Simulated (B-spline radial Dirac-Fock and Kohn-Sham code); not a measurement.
Auger decay of the 4f7/2 hole in Fm⁴⁺

System: the Fm⁴⁺ ion, configuration 1s2 2s2 2p6 3s2 3p6 3d10 4s2 4p6 4d10 4f14 5s2 5p6 5d10 5f10 6s2 6p6.

These are calculated numbers from a B-spline atomic structure program; the model is one-electron (LDA, Dirac) transition rates at Dirac-Fock energies. Kinetic energies are configuration averages from the vacuum level; the two-hole energies are estimated from single-hole states.

```
transition  kinetic energy (eV)  width (meV)  share (%)
   N7-O1O6                37.73         8.97        1.1
   N7-O1O7                40.07         60.9        7.3
   N7-O3O4                64.55         64.9        7.8
   N7-O3O5                80.66          132       15.8
   N7-O2O7                124.0         53.2        6.4
   N7-O4O5                204.3         11.2        1.3
   N7-O3O6                217.7         12.4        1.5
   N7-O3O7                220.2         94.7       11.3
   N7-O4O7                345.4         83.2       10.0
   N7-O5O6                357.6         7.70        0.9
   N7-O5O7                360.5          110       13.1
   N7-O7P1                441.9         10.5        1.3
   N7-O7P2                471.1         9.30        1.1
   N7-O7P3                490.0         14.6        1.7
   N7-O6O7                497.5         61.7        7.4
   N7-O7O7                499.7         64.3        7.7
```

The listed channels hold 96 % of the non-radiative rate. Summed by principal shells, of 0.836 eV in all: NOO 92.8 %, NOP 7.1 %.
